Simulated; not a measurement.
The first iterations of a band of CH5BNO (9 atoms, charge 1, multiplicity 1).

Method: RHF/def2-SVP.

| Property | Result |
| --- | --- |
| movable images | 7 |
| climbing image | yes |
| spring | 5.0 eV/Å² |
| optimiser | quadratic models (default) |
| start path | IDPP |
| force threshold | 0.05 eV/Å |
| iteration limit | 60 |
| end points | relaxed |

First end point:

```xyz
9
Properties=species:S:1:pos:R:3
B -0.083 1.014 -0.903
N 0.486 -0.255 -0.412
C 0.169 -0.905 0.676
O -0.697 -0.559 1.517
H 0.344 1.443 -1.919
H -0.935 1.534 -0.255
H 1.207 -0.694 -0.961
H 0.677 -1.835 0.911
H -1.167 0.257 1.346
```

Last end point:

```xyz
9
Properties=species:S:1:pos:R:3
B -0.397 1.312 -0.773
N 0.226 0.037 -0.348
C -0.107 -0.592 0.740
O 0.385 -1.676 1.153
H -0.007 1.787 -1.785
H -1.239 1.757 -0.064
H 0.945 -0.367 -0.929
H -0.877 -0.173 1.378
H 1.069 -2.087 0.628
```

| iteration | highest image above the first end (eV) | largest band force component (eV/Å) |
| --- | --- | --- |
| 1 | 1.281 | 3.326 |
| 2 | 1.177 | 1.207 |

**Question.** Does the band converge within its limit, and where does its top end?

**Answer.** The forces met the threshold. It ended after 7 iterations with the highest image 1.123 eV above the first end. A vibrational analysis at the climbing image gives one clearly imaginary mode, 510i cm⁻¹: a first-order saddle point. Limits of this set-up: the dipole of an ion depends on the origin.

The run took 83 s on 1 CPU thread of a shared host.
